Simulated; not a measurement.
C2H9BGe can be A, `C[BH][GeH2][CH3]`, or B, `B[CH](C)[GeH3]`.

Gas-phase electronic energies from the program, PBE0-D4/def2-TZVP geometries. CBS: MP2 limit from def2 TZ/QZ plus the TZ coupled-cluster correction, frozen cores. DFT in def2-TZVPP. B3LYP here is the variant with VWN-RPA as its local correlation; programs differ in this. For Ge outer-core shells are correlated without core-valence functions, which leaves a few kJ/mol of doubt a bond. Scalar relativity is left out up to krypton. One conformer a species, not always the lowest.

A:

```xyz
13

C    -0.3922    1.7369    1.6007
B    -0.5537    0.9540    0.2728
Ge    0.0923   -0.9909   -0.0049
C     0.7123   -1.3542   -1.8316
H     0.3795    1.3756    2.2821
H    -1.3596    1.5830    2.1117
H    -0.3084    2.8196    1.4742
H    -1.1618    1.4687   -0.6269
H    -1.1054   -1.9305    0.2849
H     1.2044   -1.3940    0.9915
H     0.9759   -2.4064   -1.9430
H    -0.0739   -1.1118   -2.5479
H     1.5906   -0.7501   -2.0635
```

B:

```xyz
13

B    -0.142    0.014    1.547
C     0.429   -0.436    0.212
C    -0.306   -1.449   -0.650
Ge    0.235    1.434   -0.545
H     0.542    0.615    2.329
H    -1.308   -0.136    1.789
H     1.515   -0.561    0.187
H    -1.382   -1.262   -0.648
H    -0.153   -2.458   -0.255
H     0.033   -1.450   -1.689
H     1.583    2.163   -0.477
H    -0.821    2.272    0.199
H    -0.225    1.253   -2.000
```

(1) Which is lower in electronic energy at CCSD(T)/CBS, and by how much? (Best estimate.)

(2) Give E(B) − E(A) in kJ/mol with B2PLYP, B3LYP-D4, PBE-D4, r2SCAN-D4, CCSD/def2-TZVPP, ωB97M-V, HF/def2-TZVPP. (Estimate.)

Largest T1 diagnostic: 0.011.

Answers

(1) Computed: A, by 23.6 kJ/mol.

(2) The program gave: B2PLYP 27.2, B3LYP-D4 26.5, PBE-D4 25.7, r2SCAN-D4 26.8, CCSD/def2-TZVPP 26.0, ωB97M-V 22.6, HF/def2-TZVPP 34.0. None reverses the order clearly.

In def2-TZVPP, CCSD(T) changes the Hartree–Fock value by −11.0 kJ/mol (the triples alone add −3.0 kJ/mol) and MP2 changes it by −15.6 kJ/mol. The D4 term adds −5.7 kJ/mol with B3LYP and −2.8 kJ/mol with PBE0; it sums over pairs of atoms, weighted by their polarisabilities, and B3LYP, whose exchange is more repulsive, gets the larger term.

Wall times of runs on species here (13 atoms): PBE-D4/def2-TZVPP single point (2 runs), 2.9 to 3.1 s each; PBE0-D4/def2-TZVPP single point (2 runs), 3.6 s each; B3LYP-D4/def2-TZVPP single point (2 runs), 6 s each; wB97M-V/def2-TZVPP single point (2 runs), 14 to 15 s each; PBE0-D4/def2-TZVP relaxation (2 runs), 43 to 78 s each; CCSD(T)/def2-TZVPP single point (2 runs), 4.3 to 4.6 min each. They ran on 4 threads of Arm Neoverse V1. The hosts were shared, and the program was a development build.
